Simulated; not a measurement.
`N[CH]([AlH2])[SiH3]` + H₂ → `NC[SiH3]` + `[AlH3]`  (hydrogenolysis of a C–Al bond)

Program: an electronic-structure code. Geometries: PBE0-D4/def2-TZVP. ΔE: electronic, gas phase. CBS: MP2 limit from def2 TZ/QZ plus the TZ coupled-cluster correction, frozen cores. This one scheme is used for every species. DFT in def2-TZVPP. Each species was taken in one conformer, which may not be the lowest.

`N[CH]([AlH2])[SiH3]`:

Cartesian coordinates in Å:
```
N 0.207 1.204 -1.074
C -0.027 -0.129 -0.518
Al 1.592 -0.885 0.296
Si -1.294 0.030 0.858
H -0.597 1.558 -1.576
H 1.004 1.241 -1.696
H -0.419 -0.880 -1.231
H 1.488 -2.228 1.135
H 2.983 -0.152 0.070
H -0.688 0.674 2.060
H -2.441 0.876 0.420
H -1.807 -1.310 1.256
```

H₂:

```xyz
2

H     0.299   -0.217    0.048
H    -0.299    0.217   -0.048
```

`NC[SiH3]`:

Cartesian coordinates in Å:
```
N -1.371 -0.481 0.426
C -0.241 0.437 0.507
Si 1.171 -0.176 -0.578
H -1.737 -0.521 -0.517
H -2.129 -0.185 1.027
H 0.130 0.450 1.538
H -0.472 1.484 0.250
H 0.676 -0.369 -1.970
H 1.704 -1.470 -0.080
H 2.268 0.831 -0.604
```

`[AlH3]`:

```xyz
4

Al    0.000    0.000    0.000
H     0.143    0.889   -1.305
H     0.608    0.506    1.374
H    -0.751   -1.395   -0.069
```

```json
{"level": "B2PLYP", "ΔE (kJ/mol)": "-26.5"}
{"level": "HF/CBS(def2)", "ΔE (kJ/mol)": "-54.9"}
```

Problem. What does CCSD(T)/CBS give? (An estimate is asked.)

Solution. Computed: -18.3 kJ/mol. The listed levels differ from it by -8.2, -36.6 kJ/mol.

Largest T1 diagnostic among the species: 0.011.

In def2-TZVPP, CCSD(T) changes the Hartree–Fock value by +33.2 kJ/mol (the triples alone add +6.4 kJ/mol) and MP2 changes it by +40.1 kJ/mol. From PBE to PBE0 (25 % exact exchange), in def2-TZVPP and without D4, ΔE moves by −5.3 kJ/mol.

CCSD(T)/CBS has its own doubt, a few kJ/mol and more with outer-core shells, so smaller differences from it don't rank the levels.

Wall-clock times of runs on species here (2 to 12 atoms): PBE0-D4/def2-TZVPP single point (4 runs), 0.05 to 3.2 s each on 2 to 4 threads; PBE0-D4/def2-TZVP vibrational analysis (3 runs), 0.15 to 81 s each on 2 threads; PBE0-D4/def2-TZVP relaxation (4 runs), 0.15 to 45 s each on 2 to 4 threads; CCSD(T)/def2-TZVPP single point (4 runs), 0.1 s to 1.8 min each on 2 to 4 threads. They ran on Arm Neoverse V1 or Arm Neoverse V2 (where recorded). Some hosts were shared, so the times are rough. The program was a development build.
